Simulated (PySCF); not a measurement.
Someone meant to run PySCF with HF/6-31G*, IEF-PCM(water) on hydrazine (H₄N₂), singlet, geometry from GFN2-xTB.

Here is a job for PySCF.
```python
from pyscf import gto, scf, solvent

mol = gto.M(
    atom='''
N    -0.688713   -0.174638    0.097134
N     0.691898    0.178219    0.061436
H    -1.221083    0.674604    0.262846
H    -1.017069   -0.593363   -0.775231
H     1.231258   -0.663162    0.243803
H     0.984599    0.556853   -0.841410
''',
    basis='6-31g*',
    charge=0,
    spin=0,
    verbose=4,
)

mf = scf.RHF(mol)
mf = mf.PCM()
mf.with_solvent.method = 'IEFPCM-SMD'
mf.with_solvent.eps = 78.3553
mf.kernel()
```

The log (banner, timings and long lists left out):

```
[INPUT]  5 H      1.231258000000  -0.663162000000   0.243803000000 AA    2.326740408680  -1.253194556219   0.460720898347 Bohr   0.0
[INPUT]  6 H      0.984599000000   0.556853000000  -0.841410000000 AA    1.860622452521   1.052299661642  -1.590034458470 Bohr   0.0

nuclear repulsion = 41.5586455366469
number of shells = 20
number of NR pGTOs = 70
number of NR cGTOs = 36
basis = 6-31g*
ecp = {}

******** <class 'pyscf.solvent._attach_solvent.PCMRHF'> ********
method = PCMRHF
initial guess = minao
damping factor = 0
level_shift factor = 0
DIIS = <class 'pyscf.scf.diis.CDIIS'>
diis_start_cycle = 1
diis_space = 8
diis_damp = 0
SCF conv_tol = 1e-09
SCF conv_tol_grad = None
SCF max_cycles = 50
direct_scf = True
direct_scf_tol = 1e-13
******** <class 'pyscf.solvent.pcm.PCM'> (In testing) ********

WARN: PCM is an experimental feature. It is still in testing.
Features and APIs may be changed in the future.

lebedev_order = 29 (302 grids per sphere)
eps = 78.3553
frozen = False
Set gradient conv threshold to 3.16228e-05
Initial guess from minao.
Traceback (most recent call last):
  File "input.py", line 22, in <module>
  File "<string>", line 2, in kernel
  File "site-packages/pyscf/scf/hf.py", line 2099, in scf
  File "site-packages/pyscf/scf/hf.py", line 132, in kernel
  File "site-packages/pyscf/solvent/_attach_solvent.py", line 88, in get_veff
  File "site-packages/pyscf/solvent/ddcosmo.py", line 764, in kernel
  File "site-packages/pyscf/solvent/pcm.py", line 470, in _get_vind
  File "site-packages/pyscf/solvent/pcm.py", line 445, in build
RuntimeError: Unknown implicit solvent model: IEFPCM-SMD
```

Task: Why isn't this the intended calculation, and what should change?

Result: The model's name is misspelt. The program stops before any SCF cycle: `RuntimeError: Unknown implicit solvent model: IEFPCM-SMD`. Mend: 'IEF-PCM'.
```diff
 mf = mf.PCM()
-mf.with_solvent.method = 'IEFPCM-SMD'
+mf.with_solvent.method = 'IEF-PCM'
 mf.with_solvent.eps = 78.3553
```
The mended run converges to -111.17971 Eh.
